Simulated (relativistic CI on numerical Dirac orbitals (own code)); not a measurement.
**Level scheme of Rg¹⁰⁴⁺**

Method of calculation: Dirac-Coulomb-Breit CI, orbitals from a KLI potential per configuration, QED by a radiative potential, unscaled Slater integrals (own radial code, finite nucleus).

CI space (outside the closed core 1s2): 2s²2p³, 2s2p⁴, 2p⁵, 2s²2p²3s, 2s²2p²3p, 2s²2p²3d, 2p⁴3s, 2s2p³3s, 2p⁴3p, 2p⁴3d, 2s²2p²4s, 2s2p³3p, 2s²2p²4p, 2s²2p3s², 2s²2p²4d, 2s²2p²4f, 2s2p³3d, 2s²2p3s3p, 2s²2p3s3d, 2s²2p²5s, 2s²2p3p², 2s²2p²5p, 2s²2p²5d, 2s²2p²5f, 2s²2p²5g, 2s²2p3p3d, 2s²2p3d², 2s2p²3s², 2s2p³4s, 2s2p³4p, 2s2p²3s3p, 2s2p³4d, 2s2p³4f, 2s2p²3s3d, 2s2p²3p², 2s2p²3p3d. Levels of other configurations are missing.

The lowest level is 2s²2p³ ²P°3/2, with 50 % of that term; Hund's rules for 2s²2p³ give ⁴S° with J = 3/2, of which the calculation keeps J, while another term leads.

```csv
No.,Configuration,Term,J,E (eV),%,Next component (%),Landé g,Lifetime (s)
1,2s²2p³,²P°,3/2,0.0,50,28 ²D°,1.252,
2,2s²2p³,⁴S°,3/2,10586.8,56,44 ²D°,1.393,1.10e-13
3,2s²2p³,²D°,5/2,10598.6,100,,1.104,5.39e-13
4,2s²2p³,²P°,1/2,10712.2,100,,0.528,2.05e-13
5,2s2p⁴,⁴P,5/2,11221.3,67,33 ²D,1.375,3.73e-15
6,2s2p⁴,²S,1/2,11422.2,66,23 ⁴P,1.874,1.15e-15
7,2s2p⁴,²P,3/2,11425.9,55,34 ²D,1.125,5.89e-16
8,2s²2p²3s,⁴P,1/2,18719.2,45,33 ²S,1.948,4.75e-16
9,2s²2p²3p,²P°,1/2,18911.5,48,37 ⁴D°,0.610,3.22e-14
10,2s²2p³,²P°,3/2,21373.9,50,28 ²D°,1.246,3.74e-14
11,2s2p⁴,⁴P,3/2,21894.3,88,8 ²D,1.554,1.17e-15
12,2s2p⁴,²D,5/2,21929.7,67,33 ⁴P,1.225,1.19e-15
13,2s²2p²3p,²P°,3/2,22045.3,37,19 ⁴D°,1.297,6.52e-15
14,2s2p⁴,²D,3/2,22079.7,58,41 ²P,0.929,5.00e-16
15,2s2p⁴,²P,1/2,22083.1,66,34 ⁴P,1.291,4.95e-16
16,2s²2p²3d,²D,3/2,22181.9,44,31 ⁴F,0.762,6.90e-16
17,2p⁵,²P°,3/2,22786.7,99,,1.249,3.98e-16
18,2s²2p²3d,²D,5/2,22815.2,38,17 ⁴D,1.166,1.25e-16
19,2s²2p²4s,⁴P,1/2,28526.9,45,33 ²S,1.973,6.94e-16
20,2s²2p²4p,²P°,1/2,28603.5,48,37 ⁴D°,0.636,1.17e-15
21,2s²2p²3s,⁴P,3/2,29359.0,88,9 ²P,1.610,8.19e-16
22,2s²2p²3s,²D,5/2,29368.6,66,34 ⁴P,1.245,7.23e-16
23,2s²2p²3s,²P,1/2,29376.9,67,33 ⁴P,1.255,3.58e-16
24,2s²2p²3s,²D,3/2,29385.1,64,36 ²P,0.884,3.77e-16
25,2s²2p²3p,⁴P°,1/2,29540.0,50,28 ⁴D°,1.698,3.76e-14
26,2s²2p²3p,⁴D°,3/2,29542.1,52,24 ²D°,1.069,3.64e-14
27,2s²2p²3p,²F°,5/2,29546.2,51,30 ²D°,0.979,3.62e-14
28,2s²2p²3p,²P°,3/2,29663.6,43,24 ²D°,1.248,1.57e-14
29,2s²2p²4p,²P°,3/2,29883.8,34,17 ⁴P°,1.314,2.57e-15
30,2s2p³3s,⁴P°,5/2,29927.9,50,23 ⁶S°,1.516,9.40e-16
```

Energies count from the lowest computed level; ° marks odd parity; lifetimes are radiative, by E1, M1, E2, M2, E3 decay to levels of this space only.

The mean weight of the leading LS term, summed over parents, in these 30 levels is 60 %, and that of the leading jj configuration (from the same eigenvectors) 100 %, so jj coupling describes them better and the LS labels are nominal.

At this charge energies of transitions that change n are usually good to better than 1 %, and those within a shell (Δn = 0) to a few per cent.

LS names give the leading component of a level, which can be under half, so a name can repeat, a term be missing and a line seem to break the LS rules.

Cost: the calculation behind this took 1.9 s (wall time) on one thread (processor not recorded).
